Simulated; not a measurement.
`[CH3][ZnH]` + CH₃NH₂ → `C[NH][ZnH]` + CH₄ at 298.15 K and 1 bar (ligand exchange at a Zn–C bond).

Gas-phase electronic energies from the program, PBE0-D4/def2-TZVP geometries. CCSD(T)/CBS adds triple-zeta CCSD(T) − MP2 to the extrapolated MP2 energy (def2 sets, frozen cores). This one scheme is used for every species. Scalar relativity is left out up to krypton.

| species | CCSD(T)/CBS energy (Eh) | H − E (kJ/mol) | S (J/(mol·K)) |
| --- | --- | --- | --- |
| `[CH3][ZnH]` | -1818.81862 | 120.8 | 253.5 |
| CH₃NH₂ | -95.75281 | 180.0 | 240.4 |
| `C[NH][ZnH]` | -1874.12279 | 172.4 | 305.0 |
| CH₄ | -40.46206 | 127.4 | 186.2 |

H − E and S are ideal-gas, rigid-rotor, harmonic terms from PBE0-D4/def2-TZVP. 1 Eh = 2625.50 kJ/mol, R = 8.31446 J/(mol·K).

Problem. By hand: ΔE, ΔH, ΔS and ΔG.

Solution. ΔE = (-1874.12279) + (-40.46206) − (-1818.81862) − (-95.75281) = -0.01342 Eh = -35.2 kJ/mol. Δ(H − E) = 172.4 + 127.4 − 120.8 − 180.0 = -1.0, so ΔH = -36.2 kJ/mol. ΔS = 305.0 + 186.2 − 253.5 − 240.4 = -2.7 J/(mol·K). ΔG = -36.2 − 298.15 × (-2.7)/1000 = -35.4 kJ/mol.

Problem. By hand: the equilibrium constant, and the temperature at which ΔG would vanish if ΔH and ΔS stayed fixed.

Solution. log₁₀ K = −ΔG/(RT ln 10) = 6.2. ΔG = 0 at ΔH/ΔS = 13407 K, far beyond where these terms or the molecules hold.

The number of gas molecules stays the same, so ΔS is small and ΔH decides. A doubt of 5 kJ/mol in ΔE shifts log₁₀ K by 0.9 here. These are equilibria of isolated gas molecules and say nothing of rates. Largest T1 diagnostic: 0.015 (customary marks: 0.02 for closed shells, 0.045 for open ones).

Wall times of runs on species here (5 to 8 atoms): PBE0-D4/def2-TZVP relaxation (4 runs), 0.85 to 19 s each; PBE0-D4/def2-TZVP vibrational analysis (4 runs), 1.7 to 59 s each. They ran on 2 to 4 threads of Arm Neoverse V2 or Intel Xeon Platinum 8581C (where recorded). Some hosts were shared, so the times are rough. The program was a development build.
